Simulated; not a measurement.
# C4H3F3: which of these isomers lies lowest?

5 of its isomers, all singlets with charge 0: A = `FC1=C(F)C(F)C1`; B = `FC1=CC(F)(F)C1`; C = `FC1=CCC1(F)F`; D = `FC1C=CC1(F)F`; E = `CC#CC(F)(F)F`.

Shapes, held fixed at every level: PBE0-D4/def2-TZVP. Programs: an electronic-structure code.

Electronic energies in kJ/mol, without zero-point or thermal terms.

```json
{"level": "HF/def2-TZVPP", "kind": "Hartree–Fock", "B − A": "-53.3", "C − A": "-38.0", "D − A": "-42.5", "E − A": "-71.3"}
{"level": "SPW92/def2-TZVPP", "kind": "LDA", "B − A": "-42.7", "C − A": "-26.8", "D − A": "-16.1", "E − A": "-13.7"}
{"level": "BHLYP-D4/def2-TZVPP", "kind": "global hybrid", "B − A": "-48.0", "C − A": "-33.2", "D − A": "-33.8", "E − A": "-50.6"}
{"level": "wB97X-V/def2-TZVPP", "kind": "range-separated hybrid", "B − A": "-48.3", "C − A": "-33.7", "D − A": "-32.5", "E − A": "-34.3"}
{"level": "B2PLYP/def2-TZVPP", "kind": "double hybrid", "B − A": "-45.0", "C − A": "-31.2", "D − A": "-29.5", "E − A": "-57.9"}
{"level": "MP2/def2-TZVPP", "kind": "perturbation theory", "B − A": "-47.6", "C − A": "-33.6", "D − A": "-30.9", "E − A": "-59.4"}
{"level": "CCSD/def2-SVP", "kind": "coupled cluster or CI", "B − A": "-53.8", "C − A": "-40.8", "D − A": "-38.1", "E − A": "-71.2"}
{"level": "CCSD(T)/CBS estimate", "kind": "coupled cluster or CI", "B − A": "-47.8", "C − A": "-34.6", "D − A": "-34.9", "E − A": "-47.7"}
```

The highest level, CCSD(T)/CBS estimate, puts B lowest of these. HF/def2-TZVPP, BHLYP-D4/def2-TZVPP, B2PLYP/def2-TZVPP, MP2/def2-TZVPP, CCSD/def2-SVP put another isomer lowest. The B − A difference spans -53.8 to -42.7 kJ/mol over the levels. The CBS estimate extrapolates MP2 from def2-TZVPP and def2-QZVPP and adds CCSD(T) − MP2 in the triple-zeta set, cores frozen.

Cost: 35 of the runs behind this (inputs of 10 atoms) took 0.85 s to 6 min of wall time each (median 6.5 s), on 4 threads of various Arm Neoverse and Intel Xeon processors (where recorded). Among them: BHLYP-D4/def2-TZVPP single point (5 runs), 1.8 to 3.4 s each; CCSD(T)/def2-TZVPP single point (5 runs), 69 s to 6 min each. The times give a sense of scale, and aren't a controlled comparison. Some hosts were shared with other jobs. The program was a development build.
